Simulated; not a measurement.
Cu(CNMe)H (C₂H₄CuN). Total charge 0; singlet. Geometry PBE0-D4/def2-SVP, basis def2-TZVP.

```xyz
8

Cu    1.3249    0.5030    2.3842
C     0.4364    0.1642    0.7889
N    -0.1192   -0.0416   -0.2157
C    -0.7909   -0.3008   -1.4226
H    -0.3426   -1.1719   -1.9223
H    -0.7166    0.5708   -2.0891
H    -1.8524   -0.5094   -1.2244
H     2.0603    0.7857    3.7008
```

| run | HOMO (eV) | LUMO (eV) |
| --- | --- | --- |
| A | -5.08 | -1.67 |
| B | -8.67 | 1.37 |
| C | -5.16 | -2.08 |
| D | -8.27 | 2.51 |
| E | -5.96 | -0.91 |
| F | -4.97 | -1.86 |

LC-ωPBE has ω = 0.4 bohr⁻¹.

Q: The runs used HF, LC-ωPBE, LDA (SPW92), PBE, PBE0, r2SCAN. Estimate which is which.

A: A r2SCAN (0 % exact exchange); B LC-ωPBE (range-separated); C LDA (SPW92) (0 % exact exchange); D HF (100 % exact exchange); E PBE0 (25 % exact exchange); F PBE (0 % exact exchange). Exact exchange lowers occupied and raises empty levels; among semilocal functionals meta-GGAs tend to open the gap a little, and such runs are hard to tell apart. The gap grows from 3.07 eV (LDA (SPW92)) to 10.78 eV (HF).

Run times: 6 timed runs behind this (inputs of 8 atoms) needed 0.91 to 3.8 s of wall time each (median 2 s), on 4 threads of Arm Neoverse V1. Of these: LC-wPBE/def2-TZVP single point, 2 s; PBE0-D4/def2-TZVP single point, 2 s. Each time covers all that its run computed. The hosts were shared, so the times are rough. The program was a development build.
